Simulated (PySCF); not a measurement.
Someone meant to run HF/STO-3G in PySCF on C₃H₇O₂ (SMILES COCC[O]), doublet, at a GFN2-xTB geometry.

PySCF was given this input:
```python
from pyscf import gto, scf

mol = gto.M(
    atom='''
C     3.76099431    0.76472150    0.02321525
O     2.12231233   -1.17661461   -0.75297383
C    -0.31688383   -0.44986340   -1.27535462
C    -1.99084766   -0.10369984    1.25067958
O    -4.23605273    0.70095407    0.67638924
H     3.78730087    2.31929740   -1.34317664
H     3.20071884    1.51463406    1.87370675
H     5.63384376   -0.07087830    0.17234338
H    -1.21160941   -1.97583539   -2.33370777
H    -0.43757145    1.33387568   -2.32024022
H    -1.91854437   -1.92534899    2.28064689
H    -0.86379215    1.34259039    2.29186336
''',
    basis='sto-3g',
    charge=0,
    spin=1,
    verbose=5,
)

mf = scf.UHF(mol)
mf.kernel()
```

Output, abridged:

```
   0.31353759   0.32271698   0.328699     0.34619727   0.38102022
   0.40285903   0.41895637]
multiplicity <S^2> = 7.921225  2S+1 = 5.7170709
E1 = -553.9959369842977  E2 = 194.94920833837284  Ecoul = 229.85084253094678  Exc = -34.90163419257394
cycle= 48 E= -262.359591230964  delta_E= -0.00299  |g|= 0.03  |ddm|= 0.103
  alpha mo_energy =
[-20.31599378 -20.30317808 -10.98235386 -10.96248524 -10.93094526
  -1.14553375  -1.13511377  -0.70424905  -0.66614061  -0.5833911
  -0.52753599  -0.51865957  -0.46611694  -0.45930311  -0.44138341
  -0.43525298  -0.4183457   -0.39103078  -0.30501576  -0.3043532
  -0.29374283   0.21539156   0.23646069   0.27522763   0.29775784
   0.32202449   0.32705005   0.33596128   0.34250883   0.35697729
   0.35878775   0.36677922]
  beta  mo_energy =
[-20.31640456 -20.30303643 -11.01995987 -10.95773845 -10.8969813
  -1.14776853  -1.13395022  -0.77177584  -0.62468375  -0.55373039
  -0.52876506  -0.51213099  -0.44832791  -0.43379274  -0.43193497
  -0.42350792  -0.35355858  -0.33811541  -0.33212978  -0.31205627
   0.16773653   0.2331935    0.26232535   0.30027794   0.30429486
   0.31982166   0.32569198   0.32919671   0.34684161   0.38160792
   0.40124115   0.40338075]
multiplicity <S^2> = 7.9530169  2S+1 = 5.7281819
E1 = -554.0170114139119  E2 = 194.9683292156249  Ecoul = 229.87931556306805  Exc = -34.910986347443156
cycle= 49 E= -262.361544783326  delta_E= -0.00195  |g|= 0.0224  |ddm|= 0.0745
  alpha mo_energy =
[-20.30697599 -20.30673137 -10.96554659 -10.95802092 -10.93769012
  -1.13870155  -1.13656043  -0.72918867  -0.6620172   -0.56004564
  -0.52197464  -0.5187922   -0.45675741  -0.45534663  -0.43350925
  -0.43124206  -0.42150295  -0.3760113   -0.32995862  -0.3226021
  -0.29094599   0.21556425   0.22444145   0.29109398   0.30949895
   0.3195566    0.332313     0.34587736   0.34668544   0.35079095
   0.36698819   0.37109316]
  beta  mo_energy =
[-20.30712246 -20.30684376 -10.97597976 -10.95325042 -10.93043957
  -1.1386771   -1.13756652  -0.74709064  -0.62066418  -0.57059097
  -0.51984552  -0.51563251  -0.44647409  -0.44452965  -0.43718464
  -0.42812193  -0.35298133  -0.33887855  -0.31956177  -0.3079731
   0.19272952   0.24031642   0.26895355   0.29125756   0.31334486
   0.32370912   0.33142579   0.34100155   0.34895742   0.37128883
   0.37912012   0.40540158]
multiplicity <S^2> = 7.9671503  2S+1 = 5.7331144
E1 = -554.0354031300812  E2 = 194.98451582240764  Ecoul = 229.89835113364083  Exc = -34.913835311233186
cycle= 50 E= -262.363749892713  delta_E= -0.00221  |g|= 0.0137  |ddm|= 0.104
SCF not converged.
SCF energy = -262.363749892713 after 50 cycles  <S^2> = 7.9671503  2S+1 = 5.7331144
```

Question: What went wrong, and how is it mended?

Answer: Coordinates in bohr were typed where the program reads ångström. The run doesn't converge: `SCF not converged.`. Mend: convert the coordinates to ångström or declare the unit.
```diff
     atom='''
-C     3.76099431    0.76472150    0.02321525
-O     2.12231233   -1.17661461   -0.75297383
-C    -0.31688383   -0.44986340   -1.27535462
-C    -1.99084766   -0.10369984    1.25067958
-O    -4.23605273    0.70095407    0.67638924
-H     3.78730087    2.31929740   -1.34317664
-H     3.20071884    1.51463406    1.87370675
-H     5.63384376   -0.07087830    0.17234338
-H    -1.21160941   -1.97583539   -2.33370777
-H    -0.43757145    1.33387568   -2.32024022
-H    -1.91854437   -1.92534899    2.28064689
-H    -0.86379215    1.34259039    2.29186336
+C     1.990232    0.404673    0.012285
+O     1.123079   -0.622638   -0.398457
+C    -0.167688   -0.238057   -0.674889
+C    -1.053511   -0.054876    0.661831
+O    -2.241623    0.370929    0.357930
+H     2.004153    1.227319   -0.710778
+H     1.693747    0.801510    0.991523
+H     2.981302   -0.037507    0.091200
+H    -0.641156   -1.045567   -1.234945
+H    -0.231553    0.705857   -1.227818
+H    -1.015250   -1.018851    1.206866
+H    -0.457099    0.710468    1.212802
 ''',
```
The mended run converges to -263.92263 Eh.
